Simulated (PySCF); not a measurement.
# Trend along the sixth-period p block: MSi cations

r²SCAN with double-zeta basis sets in PySCF, for the lowest determinant that a PBE0 search found; no spin–orbit coupling. De refers to high-spin ground-configuration atoms (the charge goes to the atom of lower measured ionisation energy or higher electron affinity, which is not always the lowest computed limit). A positive dipole points towards Si; it is taken about the centre of mass and depends on that origin.

| M | basis | charged atom | state (unpaired electrons) | Re (Å) | ωe (cm⁻¹) | De (eV) | μ (D) |
| --- | --- | --- | --- | --- | --- | --- | --- |
| Tl | def2-SVP | Tl+ | triplet (σ ↑, π ↑) | 3.211 | 115 | n/a | 2.79 |
| Pb | def2-SVP | Pb+ | quartet (σ ↑, π ↑↑) | 2.638 | 278 | n/a | 2.19 |
| Bi | def2-SVP | Bi+ | triplet (π ↑↑) | 2.629 | 316 | n/a | 3.49 |
| At | cc-pV(D+d)Z/cc-pVDZ-PP | Si+ | singlet (closed shell) | 2.427 | 409 | n/a | 5.02 |

The shortest bond is that of SiAt⁺ (2.427 Å), the longest that of TlSi⁺ (3.211 Å).

The rows differ in basis set, which adds steps of its own.

De is n/a where a free atom or ion gave no sound limit at this level.

The state changes along the series, so neighbouring rows are not always alike in their bonding.

These are scalar-relativistic numbers at best; spin–orbit coupling would shift them, the dissociation energy most. States were picked by a PBE0 search and need not be the measured ground states.
